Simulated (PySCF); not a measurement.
# Computed properties of CH₈FN₃Si, SMILES N[Si](N)(N)CF

CH8FN3Si, SMILES [Si](CF)(N)(N)N. Geometry optimised at PBE0-D3(BJ)/def2-SVP. This is a generated structure with no PubChem entry under its InChIKey; it may be hypothetical. The values are those of a single conformer. All values are computed for the isolated molecule unless a solvent is named; none is compared with measurement here.

**Structure.** All 36 harmonic modes at PBE0-D3(BJ)/def2-SVP (PySCF) are real, so it is a minimum. With heavy atoms numbered as in [NH2:1][Si:2]([NH2:3])([NH2:4])[CH2:5][F:6], the shortest bond between them is C5–F6 at 1.392 Å and the longest Si2–C5 at 1.901 Å.

**Vibrations.** The strongest infrared lines (harmonic, unscaled, degenerate partners summed) lie at 948 cm⁻¹ (209 km/mol, Si 46 %, N 29 %, H 25 %), 460 cm⁻¹ (193 km/mol, H 66 %, N 32 %), 354 cm⁻¹ (187 km/mol, H 84 %, N 15 %). The softest mode is at 64 cm⁻¹ and the zero-point energy is 68.7 kcal/mol.

**Electronic structure.** PBE0/def2-TZVP (PySCF) places the frontier levels at -7.12 and 0.81 eV, a gap of 7.93 eV, and gives a dipole moment of 1.52 D and a mean polarisability of 59.0 bohr³. PBE/def2-TZVP (PySCF) at the same geometry gives -5.65 and -0.01 eV, so its gap is 2.29 eV narrower. An orbital gap is neither the optical nor the fundamental gap.

**Excitations.** TDDFT-PBE0/def2-SVPD (PySCF) has S1 at 6.34 eV (196 nm, f = 0.033, weak); the most intense of the 10 singlets computed lies at 6.88 eV (f = 0.08). T1 (TDA) is at 6.09 eV. TDDFT-PBE/def2-SVPD (PySCF) puts S1 at 5.42 eV. No vertical singlet excitation falls in the visible range (under 3.1 eV).

**NMR.** GIAO shifts at KT2/pcSseg-1 (PySCF) (non-relativistic, atoms alike by connectivity averaged): ¹³C at 80.5 ppm against TMS; ¹H from 0.7 to 4.6 ppm against TMS; ²⁹Si at -29.4 ppm against TMS; ¹⁹F at -332.3 ppm against CFCl3.

**Solvation.** SMD-ωB97X/def2-SVP (PySCF) gives -3.4 kcal/mol in water, -4.1 kcal/mol in chlorobenzene, -1.9 kcal/mol in toluene (1 M in both phases, gas-phase geometry); of these solvents chlorobenzene holds the molecule best.
